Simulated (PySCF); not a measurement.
Ligands exchanged one at a time, In SiH3-N(CH3)2. Gas-phase values, no solvent. One relaxed conformer stands for each flexible species; it need not be the lowest. Strings in code marks are SMILES.

The S1 excitation (TDA) from two functionals at the same geometries (B3LYP-D3(BJ)/def2-SVP), both in PySCF: PBE-D3(BJ)/def2-TZVP and B3LYP-D3(BJ)/def2-TZVP. B3LYP has the VWN-RPA correlation part, as in Gaussian. Excitations are Tamm–Dancoff values on a coarser integration grid. The basis has no diffuse functions, so Rydberg states are missing or too high.

```
species                                                       PBE-D3(BJ)/def2-TZVP (eV)  B3LYP-D3(BJ)/def2-TZVP (eV)
------------------------------------------------------------  -------------------------  ---------------------------
0 of 3 SiH3 replaced by N(CH3)2 (`[SiH3][In]([SiH3])[SiH3]`)                       3.06                         3.19
1 of 3 SiH3 replaced by N(CH3)2                                                    3.38                         3.63
3 of 3 SiH3 replaced by N(CH3)2                                                    2.89                         3.37
```

Over these rows, drawn at random from the members with no instability flagged (it was tested for open shells, ions and some series alone), PBE minus B3LYP-D3(BJ): mean -0.29 eV, from -0.48 eV to -0.12 eV.
